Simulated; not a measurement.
Mean bond length (Å) of eight silicon and germanium compounds: PBE-D3(BJ) beside PBE0-D3(BJ), computed with an electronic-structure code for isolated molecules in the bases named; differences from unrounded values. The eight are the first of their class met in an unordered collection, after screening for sound electronic states; none was chosen by its value. Each level has its own optimised geometry.

```json
[
 {"molecule": "ethenyl silylformate (C₃H₆O₂Si), SMILES C=COC(=O)[SiH3]", "basis": "def2-SVP", "PBE0-D3(BJ)": "1.357", "PBE-D3(BJ)": "1.369", "difference": "0.011"},
 {"molecule": "Si(F)(NHMe)(OH)2 (CH6FNO2Si), SMILES CN[Si](O)(O)F", "basis": "def2-SVP", "PBE0-D3(BJ)": "1.300", "PBE-D3(BJ)": "1.312", "difference": "0.012"},
 {"molecule": "C2H5ClOSi, SMILES C=C[Si@H](O)Cl", "basis": "def2-SVP", "PBE0-D3(BJ)": "1.407", "PBE-D3(BJ)": "1.418", "difference": "0.011"},
 {"molecule": "Si(Br)(OH)2(NH2) (BrH4NO2Si), SMILES N[Si](O)(O)Br", "basis": "def2-SVP", "PBE0-D3(BJ)": "1.398", "PBE-D3(BJ)": "1.412", "difference": "0.014"},
 {"molecule": "ClF3H2OSi2, SMILES F[Si](F)(F)O[SiH2]Cl", "basis": "def2-SVP", "PBE0-D3(BJ)": "1.634", "PBE-D3(BJ)": "1.649", "difference": "0.016"},
 {"molecule": "CH10FNSi3, SMILES [Si@H](N)([SiH2]F)[SiH2]C", "basis": "def2-SVP", "PBE0-D3(BJ)": "1.519", "PBE-D3(BJ)": "1.529", "difference": "0.011"},
 {"molecule": "Si(F)2(OH)(OSiH3) (F₂H₄O₂Si₂), SMILES F[Si](F)(O[SiH3])O", "basis": "def2-SVP", "PBE0-D3(BJ)": "1.505", "PBE-D3(BJ)": "1.520", "difference": "0.015"},
 {"molecule": "C2H8N2Si2, SMILES CN[Si@H]1C=N[SiH2]1", "basis": "def2-SVP", "PBE0-D3(BJ)": "1.462", "PBE-D3(BJ)": "1.474", "difference": "0.012"}
]
```

PBE-D3(BJ) lies below PBE0-D3(BJ) in 0 and above it in 8 of the eight; the mean signed difference is 0.013 and the largest 0.016 Å.
